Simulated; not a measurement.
A set of 12 reactions (ligand exchange), with CCSD(T)/CBS values in kJ/mol:

```tsv
reaction	ΔE
`B[SiH](F)BCl` + H₂Se → `B[SiH](F)[SeH]` + `BCl`	-101.9
`[SiH3][CH2][AlH][Br]` + `[NH2][Cd][OH]` → `[NH2][Cd][O][SiH3]` + `[CH3][AlH][Br]`	-97.9
`C[N](C)[Mg][NH2]` + CH₃OH → `C[O][Mg][NH2]` + `CNC`	-73.2
`CB(N)O[SiH3]` + `[OH][GaH][Br]` → `[SiH3][O][GaH][Br]` + `CB(N)O`	-8.5
`OB(O[SiH3])O[SiH3]` + `C=NCS` → `C=NCS[SiH3]` + `OB(O)O[SiH3]`	17.4
`C[Si](O)([SiH3])Cl` + HCl → `O[Si]([SiH3])(Cl)Cl` + CH₄	-104.8
`[OH][Ti]([F])([F])[F]` + `OCC(F)(F)F` → `FC(F)(F)C[O][Ti]([F])([F])[F]` + H₂O	-10.0
`C[Se][AsH2]` + `[SiH3][SeH]` → `C[Se][Se][SiH3]` + `[AsH3]`	14.3
`F/C=[C](/F)[GaH2]` + `N#CO` → `N#C[O][GaH2]` + `F/C=C/F`	-97.1
`C=C[SiH]([SiH3])[SiH3]` + `O[Si](O)(F)Cl` → `O[Si](F)(Cl)O[SiH3]` + `C=C[SiH2][SiH3]`	-95.6
`B[CH2][GeH3]` + `Cl[SiH2][SeH]` → `B[Se][SiH2]Cl` + `[CH3][GeH3]`	-70.8
`N#[C][SnH2][Cl]` + `O[SiH3]` → `[SiH3][O][SnH2][Cl]` + `C#N`	-25.5
```

Gas-phase electronic energies from the program, PBE0-D4/def2-TZVP geometries. CCSD(T)/CBS is the MP2 limit (def2-TZVPP, def2-QZVPP) plus CCSD(T) − MP2 in def2-TZVPP, frozen cores. This one scheme is used for every species. Double bonds are as drawn, so ΔE can hold a change between cis and trans. Functionals use def2-TZVPP. B3LYP here is the variant with VWN-RPA as its local correlation; programs differ in this. def2 core potentials past Kr. For As, Br, Cd, Ga, Ge, Mg, Se, Sn, Ti outer-core shells are correlated without core-valence functions, which leaves a few kJ/mol of doubt a bond. Scalar relativity is left out up to krypton. Each species was taken in one conformer, which may not be the lowest. Close contacts that the SMILES don't draw, and that count in the energies: Se···B 2.25 Å in `B[SiH](F)[SeH]`.

Task: Give the mean, mean absolute and largest difference (level minus CCSD(T)/CBS, kJ/mol) for: PBE-D4, r2SCAN-D4, PBE0-D4, B3LYP-D4, ωB97X-V, ωB97M-V, r2SCAN, PBE0, B3LYP, HF/def2-TZVPP, MP2/def2-TZVPP, HF/def2-QZVPP, MP2/def2-QZVPP, MP2/CBS(def2). (An estimate is asked.)

Result: the program gave:
```
         level  mean  mean absolute  largest
        PBE-D4   2.6            7.9     27.8
     r2SCAN-D4  -0.4            3.5     -9.6
       PBE0-D4   1.9            5.0     19.0
      B3LYP-D4  -0.4            2.7     -5.4
       ωB97X-V   1.2            2.9      7.3
       ωB97M-V   0.5            2.7      7.6
        r2SCAN  -0.3            3.8     -9.7
          PBE0   2.4            5.5     17.6
         B3LYP   0.7            5.3      9.6
 HF/def2-TZVPP  -1.2           17.3     46.3
MP2/def2-TZVPP  -2.4            4.3    -17.3
 HF/def2-QZVPP  -1.7           17.9     47.0
MP2/def2-QZVPP  -3.0            3.5    -17.6
 MP2/CBS(def2)  -3.2            3.3    -18.2
```

The largest T1 diagnostic in the set is 0.023, for `[OH][Ti]([F])([F])[F]` (customary mark 0.02).

CCSD(T)/CBS is a level of theory with its own doubt, and the functionals carry their triple-zeta basis error, so these figures describe this set and don't rank the functionals.

Wall times of runs on species here (2 to 15 atoms): PBE-D4/def2-TZVPP single point (48 runs), 0.25 to 6 s each on 2 to 4 threads, plus one NVIDIA H100 GPU for 4 of the runs; B3LYP-D4/def2-TZVPP single point (48 runs), 0.25 to 12 s each on 2 to 4 threads, plus one NVIDIA H100 GPU for 4 of the runs; B97M-V/def2-TZVPP single point (41 runs), 0.55 to 13 s each on 2 to 4 threads, plus one NVIDIA H100 GPU for one of the runs; wB97M-V/def2-TZVPP single point (48 runs), 0.55 to 17 s each on 2 to 4 threads, plus one NVIDIA H100 GPU for 4 of the runs; PBE0-D4/def2-TZVP relaxation (48 runs), 0.65 s to 2.7 min each on 2 to 4 threads, plus one NVIDIA H100 GPU for 5 of the runs; PBE0-D4/def2-TZVP vibrational analysis (41 runs), 0.8 s to 3.6 min each on 2 to 4 threads, plus one NVIDIA H100 GPU for one of the runs. They ran on various AMD EPYC, Arm Neoverse and Intel Xeon processors (where recorded). Some hosts and some GPUs were shared, so the times are rough. The program was a development build.
